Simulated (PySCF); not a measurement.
A species of formula C3H8N2Si has this rotational fingerprint, computed with PBE0-D3(BJ)/def2-SVP geometry optimisation, gas phase in PySCF 2.14.0:

| Quantity | Value |
| --- | --- |
| Rotational constants | A = 8438, B = 1230, C = 1145 MHz |
| Dipole components | \|μa\| = 0.06 D, \|μb\| = 0.27 D, \|μc\| = 0.63 D |
| Inertial defect | -29.29 u·Å² |
| κ | -0.98 |

Question: Which candidate fits, each taken in the one conformer that was computed?
A. `[H]/[N:6]=[CH:5]\[SiH2:4]/[CH:3]=[N:2]/[CH3:1]` with N2–C3–Si4–C5 -98°, C3–Si4–C5–N6 -120°
B. `[CH2:1]=[CH:2]/[CH:3]=[N:4]/[SiH2:5][NH2:6]` with C1–C2–C3–N4 1°, C3–N4–Si5–N6 -124°, N4–Si5–N6–H -63° and 148°

Answer: B. It is C=C/C=N/[SiH2]N, a near-prolate asymmetric top, point group C1. The candidates at the same level (rigid rotor, commonest isotopes):

```
              SMILES  A (MHz)  B (MHz)  C (MHz)  μa (D)  μb (D)  μc (D)  Δ (u·Å²)  point group                        rotor
     C=C/C=N/[SiH2]N     8438     1230     1145    0.06    0.27    0.63    -29.29           C1  near-prolate asymmetric top
[H]/N=C\[SiH2]/C=N/C     7818     1170     1089    2.00    0.57    1.26    -32.28           C1  near-prolate asymmetric top
```

`[H]/N=C\[SiH2]/C=N/C` has A 7 % too low. No structure here is proved a minimum.

Time and hardware: of two timed runs behind this (PBE0-D3(BJ)/def2-SVP geometry optimisation; inputs of 14 atoms), the shorter took 24 s of wall time and the longer 1.8 min, on one thread of Arm Neoverse V1 or Arm Neoverse V2. The hosts were shared with other jobs, which can slow a run.
